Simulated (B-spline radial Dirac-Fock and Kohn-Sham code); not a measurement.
**Ionisation of each subshell: Np⁷²⁺**

System: the Np⁷²⁺ ion in the configuration 1s2 2s2 2p6 3s2 3p6 3d3; nuclear rms radius 5.7436 fm (A = 237).

Level of theory: Dirac-Fock energy differences between relaxed states, corrected for Breit and QED terms; a B-spline atomic structure program. Electron correlation is not included. Energies are counted from the vacuum level.

All terms are in eV, carry their sign (relaxation lowers the binding energy) and add up to the binding energy; ⟨r⟩ is the mean radius of the orbital in the initial state.

| subshell | −ε (Koopmans) | relaxation | Breit | self-energy | vacuum polarisation | binding energy | ⟨r⟩ (bohr) |
| --- | --- | --- | --- | --- | --- | --- | --- |
| 1s | 125398.2 | -46.61 | -499.27 | -357.23 | 90.61 | 124585.7 | 0.013 |
| 2s | 28290.8 | -12.61 | -62.85 | -59.81 | 14.61 | 28170.1 | 0.055 |
| 2p1/2 | 27510.5 | -16.57 | -101.42 | -5.91 | 1.82 | 27388.5 | 0.045 |
| 2p3/2 | 23414.2 | -12.46 | -52.73 | -5.88 | -0.38 | 23342.7 | 0.055 |
| 3s | 10868.7 | -1.75 | -14.95 | -15.60 | 3.78 | 10840.2 | 0.138 |
| 3p1/2 | 10542.8 | -2.25 | -24.24 | -2.16 | 0.56 | 10514.7 | 0.129 |
| 3p3/2 | 9481.1 | -1.62 | -12.47 | -1.96 | -0.10 | 9465.0 | 0.145 |
| 3d | 8955.2 | -2.21 | -7.79 | 0.31 | -0.11 | 8945.4 | 0.128 |

For the deepest level, K (1s), the Breit terms make up -0.401 % of the binding energy, QED -0.214 % and orbital relaxation -0.037 %.

Going to the tabulated ground configuration of the next ion removes an electron from M4,5 (3d), computed at 8945.4 eV. NIST lists 9070 ± 70 eV as the ionisation energy of this species (theoretical), +124.63 eV from the computed value. Where a p, d or f shell is open in either ion the computed value averages over both j values and all terms, while the table refers to the lowest levels; that difference holds spin-orbit splitting (largest in heavy or highly charged ions), term energies where several electrons share open shells, and correlation, and it can reach 10 % or more.
